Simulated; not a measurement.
Rn III, configuration [Xe] 4f14 5d8 6s2 6p4 6d2 (not the ground configuration).

Method: Dirac Kohn-Sham, OLYP, spin-unpolarised, spherical densities, finite nucleus; open shells fill j = l - 1/2 first; Fermi nuclear charge, rms radius 5.6915 fm; computed with a radial shooting solver on a logarithmic mesh with Libxc functionals.

Energy parts (hartree):
part                       energy
total                 -23614.4632
kinetic                27973.5643
electron-nucleus      -60043.2043
Hartree                 8885.8653
exchange-correlation    -430.6886

Orbitals (lengths in bohr, moments of r in powers of bohr):
orbital  occ.  eigenvalue (hartree)      <r>
1s1/2       2             -3615.655  0.01505
2s1/2       2             -659.3511  0.06253
2p1/2       2             -634.8262  0.05103
2p3/2       4             -533.7763  0.06045
3s1/2       2             -162.8510   0.1626
3p1/2       2             -151.6452   0.1532
3p3/2       4             -128.7808   0.1703
3d3/2       4             -110.4775   0.1474
3d5/2       6             -105.6835   0.1526
4s1/2       2             -39.93098   0.3564
4p1/2       2             -34.97658   0.3561
4p3/2       4             -29.21941   0.3913
4d3/2       4             -21.17124   0.3919
4d5/2       6             -20.09647   0.4028
4f5/2       6              -9.57540   0.4031
4f7/2       8              -9.31476   0.4088
5s1/2       2              -8.77710   0.7646
5p1/2       2              -6.96324   0.8037
5p3/2       4              -5.72757   0.8834
5d3/2       4              -3.08197    1.021
5d5/2       4              -2.90521    1.051
5f5/2       0              -0.44182    1.985
5f7/2       0              -0.42969    2.031
6s1/2       2              -1.79000    1.711
6p1/2       2              -1.28893    1.920
6p3/2       2              -1.08482    2.125
6d3/2       2              -0.50218    3.003
6d5/2       0              -0.48377    3.100
7s1/2       0              -0.49372    3.973
7p1/2       0              -0.37871    4.708
7p3/2       0              -0.34677    5.111

The highest occupied level is 6d3/2 at -13.665 eV. Summed over all electrons, <r^2> = 67.88 bohr^2, which gives a Langevin (diamagnetic) susceptibility term of -53.8 x 10^-6 cm^3/mol.

Run time: the calculation behind this needed 0.27 s on one thread (processor not recorded).
